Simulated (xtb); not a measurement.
FIn, triplet, geometry from GFN2-xTB (such geometries of metal compounds can be far from the true shape) (the spin is typed, not shown lowest).

Here is a job for xtb.
```
$ xtb mol.xyz --gfn 2 --uhf 2 --alpb ch2cl2 --json

# file mol.xyz
2

In    -0.00000000    -0.00000000    -0.34490450
F      0.00000000     0.00000000     1.87781337
```

What is the computed total energy (GFN2-xTB with ALPB(ch2cl2) (xtb))?

-5.797638 Ha

Predict the partial charges in atom order from GFN2-xTB with ALPB(ch2cl2).

In1 0.13, F2 -0.13

Give the dipole moment at the level GFN2-xTB with ALPB(ch2cl2).

1.80 D
